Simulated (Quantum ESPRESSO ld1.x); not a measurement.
The run below uses ld1.x (Quantum ESPRESSO 7.5).

```
 &input
    atom='Cf',
    iswitch=1,
    rel=1,
    dft='REVPBE',
    config='[Ar] 3d10 4s2',
    verbosity='high',
    prefix='ld1',
    max_out_wfc=37,
    file_charge='ld1.rho',
 /
```

Command: `OMP_NUM_THREADS=1 ld1.x < ld1.in > ld1.out`

Output:

```
     Program LD1 v.7.5 starts

     --------------------------- All-electron run ----------------------------

     scalar relativistic calculation

     atomic number is 98.00
     dft =REVPBE   lsd =0 sic =0 latt =0  beta=0.20 tr2=1.0E-14
     Exchange-correlation= REVPBE
                           (   1   4   4   4   0   0   0)
     mesh =2149 r(mesh) =  99.38811 a.u. xmin = -8.00 dx = 0.00800
     1 Ry =  13.60569312 eV, c = 137.03599908

     n l     nl                  e(Ry)          e(Ha)          e(eV)
     1 0     1S 1( 2.00)  -10316.786048888   -5158.393024444-140367.0249968
     2 0     2S 1( 2.00)   -2239.948646339   -1119.974323170 -30476.0538934
     2 1     2P 1( 6.00)   -1875.282390194    -937.641195097 -25514.5167199
     3 0     3S 1( 2.00)    -802.271199774    -401.135599887 -10915.4557455
     3 1     3P 1( 6.00)    -701.103220022    -350.551610011  -9538.9952592
     3 2     3D 1(10.00)    -626.496946657    -313.248473328  -8523.9251987
     4 0     4S 1( 2.00)    -398.839804954    -199.419902477  -5426.4919914

     final scf error:  4.1E-15 reached in  20 iterations

     Etot =  -57422.221002 Ry,  -28711.110501 Ha, -781269.117389 eV

     Ekin =   71394.459532 Ry,   35697.229766 Ha,  971371.107070 eV
     Encl = -136504.041789 Ry,  -68252.020895 Ha,-1857232.102636 eV
     Eh   =    8394.714263 Ry,    4197.357131 Ha,  114215.906113 eV
     Exc  =    -707.353007 Ry,    -353.676503 Ha,   -9624.027937 eV

     normalization and overlap integrals

     s(1S/1S) =  1.000000  <r> =   0.0124  <r2> =    0.0002  r(max) =   0.0072
     s(1S/2S) = -0.063944
     s(1S/3S) = -0.028245
     s(1S/4S) = -0.016206
     s(2S/2S) =  1.000000  <r> =   0.0518  <r2> =    0.0032  r(max) =   0.0434
     s(2S/3S) = -0.018892
     s(2S/4S) = -0.010239
     s(2P/2P) =  1.000000  <r> =   0.0492  <r2> =    0.0030  r(max) =   0.0379
     s(2P/3P) = -0.013969
     s(3S/3S) =  1.000000  <r> =   0.1318  <r2> =    0.0199  r(max) =   0.1228
     s(3S/4S) = -0.007787
     s(3P/3P) =  1.000000  <r> =   0.1365  <r2> =    0.0216  r(max) =   0.1268
     s(3D/3D) =  1.000000  <r> =   0.1238  <r2> =    0.0178  r(max) =   0.1038
     s(4S/4S) =  1.000000  <r> =   0.2591  <r2> =    0.0756  r(max) =   0.2585

     ------------------------ End of All-electron run ------------------------
```

Run on one thread of a shared host, so times are rough (Intel(R) Xeon(R) Processor @ 2.60GHz): 0.64 s of CPU time, 0.68 s wall, 20 iterations on 2149 mesh points.
